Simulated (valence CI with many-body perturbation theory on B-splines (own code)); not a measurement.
# Basis-set convergence for Mt LXXIX

Calculated by valence CI with perturbative core correlation (CI+MBPT): three valence electrons over a frozen Dirac-Fock core [Ar] 3d10, radial functions for each j: 9 s, 9 p, 8 d, 6 f, 3 g, 1 h, with the one-electron correlation potential Σ1 (screened to all orders), the two-electron term Σ2, the three-electron term Σ3, Breit, model QED; selected single and double excitations, second order for the rest, scaled by the run's own slope (own B-spline code, finite nucleus).

No measured spectrum was set against this ion. As an estimate, large intervals hold to a few tenths of a per cent, small ones and those within an open d or f shell to about a per cent.

The reference run has the lowest level (4s^2 4p1/2) J=1/2 and an ionisation energy of 7149.58 eV. Its largest variational space holds 9338 state functions.

Levels are named by their leading jj configuration (3d3/2^4 stands for four electrons in 3d with j = 3/2), which in mixed levels can hold well under half, so a name can repeat and another be missing. Letters in brackets count levels of one name in rising energy.

Changed runs:
A. basis 6 s, 6 p, 5 d, 3 f, 1 g
B. basis 5 s, 5 p, 4 d, 2 f

Excitation energies of the reference run in cm⁻¹, and shifts in cm⁻¹:

| Level | Reference | A | B |
| --- | --- | --- | --- |
| (4s 4p1/2^2) J=1/2 | 1630650 | +1.0 | +79 |
| (4s^2 4p3/2) J=3/2 | 6620500 | -85 | -270 |
| (4s 4p1/2 4p3/2) J=3/2 [a] | 8043900 | -249 | -891 |
| (4s 4p1/2 4p3/2) J=5/2 | 8169970 | -77 | -278 |
| (4s 4p1/2 4p3/2) J=3/2 [b] | 8323180 | -23 | +2.3 |
| (4s 4p1/2 4p3/2) J=1/2 | 8348340 | -26 | +29 |
| (4s^2 4d3/2) J=3/2 | 9010620 | +49 | +687 |
| (4p1/2^2 4p3/2) J=3/2 | 9946090 | -103 | -254 |
| (4s^2 4d5/2) J=5/2 | 10204300 | -22 | +403 |
| (4s 4p1/2 4d3/2) J=3/2 [a] | 10310800 | -256 | -630 |
| (4s 4p1/2 4d3/2) J=5/2 | 10434400 | -90 | +20 |
| (4s 4p1/2 4d3/2) J=1/2 | 10616000 | +12 | +678 |
| Ionisation energy (eV) | 7149.58 | -0.043 | -0.13 |

Run times: 3 timed runs behind this took 32 to 52 s of wall time each, on one thread of Arm Neoverse N1. The hosts were shared, so the times are rough.
